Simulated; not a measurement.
All-electron atom: Db3.3+ in [Rn] 5f14 6d(up 1.7, down 0) (fractional occupations, a model configuration).

Method: scalar-relativistic Kohn-Sham, SCAN, spin-polarised, spherical densities, finite nucleus; meta-GGA in the generalised Kohn-Sham scheme; Fermi nuclear charge, rms radius 5.96 fm (estimated from 0.836 A^(1/3) + 0.57 fm); computed with a radial shooting solver on a logarithmic mesh with Libxc functionals.

Energy parts (eV):
total: -1073543.38
kinetic: 1351326.76
electron-nucleus: -2795796.85
Hartree: 387354.82
exchange-correlation: -16428.10

Orbitals (lengths in bohr, moments of r in powers of bohr; r(max) is where P^2 peaks):
orbital  occ.  eigenvalue (eV)    r(max)       <r^4>      <r>
1s down     1        -161819.6  0.006211   9.320e-08  0.01105
1s up       1        -161819.6  0.006211   9.320e-08  0.01105
2s up       1        -32004.34   0.03877  0.00001184  0.04632
2s down     1        -32004.31   0.03877  0.00001184  0.04632
2p up       3        -25084.47   0.03475  0.00001276  0.04520
2p down     3        -25084.44   0.03475  0.00001276  0.04520
3s up       1        -8453.141    0.1110   0.0004171   0.1202
3s down     1        -8453.136    0.1110   0.0004171   0.1202
3p up       3        -6581.726    0.1174   0.0005655   0.1278
3p down     3        -6581.718    0.1174   0.0005655   0.1278
3d up       5        -5280.689   0.09695   0.0004490   0.1174
3d down     5        -5280.668   0.09695   0.0004490   0.1174
4s up       1        -2350.050    0.2463    0.007925   0.2571
4s down     1        -2350.009    0.2463    0.007925   0.2571
4p up       3        -1741.330    0.2699     0.01199   0.2832
4p down     3        -1741.300    0.2699     0.01199   0.2832
4d up       5        -1243.143    0.2725     0.01468   0.2926
4d down     5        -1243.106    0.2725     0.01468   0.2926
4f up       7        -757.3386    0.2318     0.01417   0.2807
4f down     7        -757.3024    0.2318     0.01417   0.2807
5s up       1        -587.5224    0.4965      0.1232   0.5164
5s down     1        -587.3870    0.4965      0.1232   0.5165
5p up       3        -390.1670    0.5610      0.2134   0.5889
5p down     3        -390.0737    0.5611      0.2135   0.5889
5d up       5        -214.6725    0.6202      0.3924   0.6730
5d down     5        -214.6023    0.6203      0.3916   0.6729
6s up       1        -114.1465     1.026       2.768    1.117
6s down     1        -113.6552     1.025       2.727    1.113
6p up       3         -67.8787     1.251       7.216    1.407
6p down     3         -66.9548     1.247       6.943    1.396
5f up       7         -54.6154    0.7203       1.725   0.8957
5f down     7         -54.3645    0.7197       1.656   0.8908
6d up     1.7         -31.3586     1.713       32.22    2.003

The highest occupied level is 6d up at -31.359 eV. Spin moment in Bohr magnetons: 1.7. The electron density at the nucleus is 2.136e+07 e/bohr^3 (large components only). Summed over all electrons, <r^2> = 48.33 bohr^2, which gives a Langevin (diamagnetic) susceptibility term of -38.3 x 10^-6 cm^3/mol. The density falls to 0.001 e/bohr^3 at r = 3.46 bohr. The spin density at the nucleus is -46.35 e/bohr^3 (1s -0.41, 2s -0.72, 3s 0.31, 4s 3.63, 5s 1.59, 6s -50.76).

Empty levels of this run are not shown, since the potential may be unsettled where no density lies.

Time and hardware: the run behind this took 0.41 s (wall time) on one thread (processor not recorded).
